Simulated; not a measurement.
The vanadium ion V4+, 19 electrons, occupied as [Ne] 3s2 3p5 3d1 4d1 (not the ground configuration).

Method: non-relativistic Kohn-Sham, PW91, spin-polarised, spherical densities, point nucleus; open shells are filled with parallel spins first; computed with a radial shooting solver on a logarithmic mesh with Libxc functionals.

Energy parts (eV):
total: -25510.934
kinetic: 25491.324
electron-nucleus: -59208.160
Hartree: 9376.321
exchange-correlation: -1170.419

Orbitals (lengths in bohr, moments of r in powers of bohr; r(90%) holds 90 % of the orbital's charge):
[
 {"orbital": "1s up", "occ.": "1", "eigenvalue (eV)": "-5400.025", "r(90%)": "0.119"},
 {"orbital": "1s down", "occ.": "1", "eigenvalue (eV)": "-5399.590", "r(90%)": "0.119"},
 {"orbital": "2s up", "occ.": "1", "eigenvalue (eV)": "-667.9185", "r(90%)": "0.482"},
 {"orbital": "2s down", "occ.": "1", "eigenvalue (eV)": "-666.8796", "r(90%)": "0.482"},
 {"orbital": "2p up", "occ.": "3", "eigenvalue (eV)": "-575.0601", "r(90%)": "0.451"},
 {"orbital": "2p down", "occ.": "3", "eigenvalue (eV)": "-574.0246", "r(90%)": "0.450"},
 {"orbital": "3s up", "occ.": "1", "eigenvalue (eV)": "-134.9403", "r(90%)": "1.35"},
 {"orbital": "3s down", "occ.": "1", "eigenvalue (eV)": "-131.6264", "r(90%)": "1.36"},
 {"orbital": "3p up", "occ.": "3", "eigenvalue (eV)": "-108.7818", "r(90%)": "1.43"},
 {"orbital": "3p down", "occ.": "2", "eigenvalue (eV)": "-105.5468", "r(90%)": "1.44"},
 {"orbital": "3d up", "occ.": "1", "eigenvalue (eV)": "-67.3171", "r(90%)": "1.62"},
 {"orbital": "3d down", "occ.": "0", "eigenvalue (eV)": "-64.3111", "r(90%)": "1.64"},
 {"orbital": "4d up", "occ.": "1", "eigenvalue (eV)": "-26.7785", "r(90%)": "4.21"}
]

The highest occupied level is 4d up at -26.778 eV. The configuration is held as typed, so some empty levels lie below it. The spin density at the nucleus is -0.3372 e/bohr^3 (1s -0.3640, 2s -0.4325, 3s 0.4593), a Fermi contact field of -17.7 T. Virial ratio -V/T = 2.00077. The density falls to 0.001 e/bohr^3 at r = 3.95 bohr.

Run time: the run behind this took 0.18 s of wall time on one thread (processor not recorded).
